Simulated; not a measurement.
`[CH3][AlH][BH]N` + `C#CO` → `C#C[O][AlH][CH3]` + `BN`  (cleavage of the Al–B bond)

Computed with an electronic-structure code on PBE0-D4/def2-TZVP structures; ΔE is electronic, products minus reactants. CCSD(T)/CBS is the MP2 limit (def2-TZVPP, def2-QZVPP) plus CCSD(T) − MP2 in def2-TZVPP, frozen cores. This one scheme is used for every species. Functionals use def2-TZVPP. Each species was taken in one conformer, which may not be the lowest.

Task: Is it downhill or uphill in electronic energy at CCSD(T)/CBS, and by how much? (Estimate.)

Result: The calculation gave: Downhill: ΔE = -202.0 kJ/mol.

Task: What do these levels give: LDA (SPW92), r2SCAN-D4, CAM-B3LYP-D4, ωB97M-V, PBE-QIDH, PBE, revPBE, BLYP, BHLYP, RPA@PBE/def2-TZVPP, SCS-MP2/def2-QZVPP, MP2/CBS(def2)? (Best estimate.)

Result: Computed: LDA (SPW92) -188.2, r2SCAN-D4 -205.6, CAM-B3LYP-D4 -211.1, ωB97M-V -203.9, PBE-QIDH -201.0, PBE -185.7, revPBE -183.8, BLYP -203.2, BHLYP -213.7, RPA@PBE/def2-TZVPP -195.1, SCS-MP2/def2-QZVPP -212.2, MP2/CBS(def2) -213.1 kJ/mol.

Largest T1 diagnostic among the species: 0.013.

Leaving LDA and LC-ωPBE aside and taking each functional with its dispersion term where it has one, the values, not all of them listed here, spread over 27.8 kJ/mol, from BHLYP-D4 to revPBE-D4. From BLYP to BHLYP (50 % exact exchange), in def2-TZVPP and without D4, ΔE moves by −10.4 kJ/mol.

Wall times of runs on species here (5 to 11 atoms): revPBE-D4/def2-TZVPP single point (4 runs), 0.4 to 4.3 s each; LC-wPBE/def2-TZVPP single point (3 runs), 0.55 to 5.5 s each; wB97M-V/def2-TZVPP single point (4 runs), 1.7 to 24 s each; CCSD(T)/def2-TZVPP single point (4 runs), 2.1 s to 11 min each. They ran on 2 to 4 threads of various Arm Neoverse processors (where recorded). Some hosts were shared with other jobs. The program was a development build.
